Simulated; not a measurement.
The numbers below are computed, except where a source is named.
Species: neutral bismuth. Configuration: [Xe] 4f14 5d8 6s2 6p3 5f2 (not the ground configuration).

Code: a radial shooting solver on a logarithmic mesh with Libxc functionals. Model: scalar-relativistic Kohn-Sham, exchange-only B88, spin-polarised, spherical densities, point nucleus; open shells are filled with parallel spins first (spin-orbit coupling, left out, can overturn this in heavy ions).

Energy parts (Ry):
total: -43049.6245
kinetic: 48863.2375
electron-nucleus: -107518.2195
Hartree: 16385.7462
exchange: -780.3888

Orbitals (lengths in bohr, moments of r in powers of bohr; <r^-3> diverges for s and p1/2; r(90%) holds 90 % of the orbital's charge):
orbital  occ.  eigenvalue (Ry)   <r^-3>  r(90%)
1s up       1        -6667.780        -  0.0290
1s down     1        -6667.776        -  0.0290
2s up       1        -1199.397        -   0.103
2s down     1        -1199.377        -   0.103
2p up       3        -1025.992    31050  0.0988
2p down     3        -1025.974    31050  0.0988
3s up       1        -290.7523        -   0.252
3s down     1        -290.7420        -   0.252
3p up       3        -241.2302     7238   0.260
3p down     3        -241.2187     7238   0.260
3d up       5        -191.5680    871.6   0.244
3d down     5        -191.5517    871.6   0.244
4s up       1        -67.97820        -   0.540
4s down     1        -67.95515        -   0.540
4p up       3        -51.75537     1793   0.583
4p down     3        -51.73296     1793   0.583
4d up       5        -33.23953    191.6   0.628
4d down     5        -33.21349    191.6   0.628
4f up       7        -12.84816    39.39   0.697
4f down     7        -12.81608    39.45   0.696
5s up       1        -13.20628        -    1.17
5s down     1        -13.08123        -    1.17
5p up       3         -8.60566    351.2    1.35
5p down     3         -8.46058    354.0    1.34
5d up       5         -3.42065    26.43    1.76
5d down     3         -3.24718    26.86    1.74
5f up       2         -0.03136  0.04737    15.4
6s up       1         -2.09376        -    2.83
6s down     1         -1.85212        -    2.82
6p up       3         -1.14812    45.16    3.56
6p down     0         -0.89774    44.71    3.65
6d up       0         -0.27747    1.809    6.35
7s up       0         -0.36371        -    7.14

The highest occupied level is 5f up at -0.427 eV. The configuration is held as typed, so some empty levels lie below it. The density falls to 0.001 e/bohr^3 at r = 4.44 bohr. Spin moment in Bohr magnetons: 7. Summed over all electrons, <r^2> = 277.5 bohr^2, which gives a Langevin (diamagnetic) susceptibility term of -220 x 10^-6 cm^3/mol.

Timing: the calculation behind this took 0.48 s of wall time on one thread (processor not recorded).
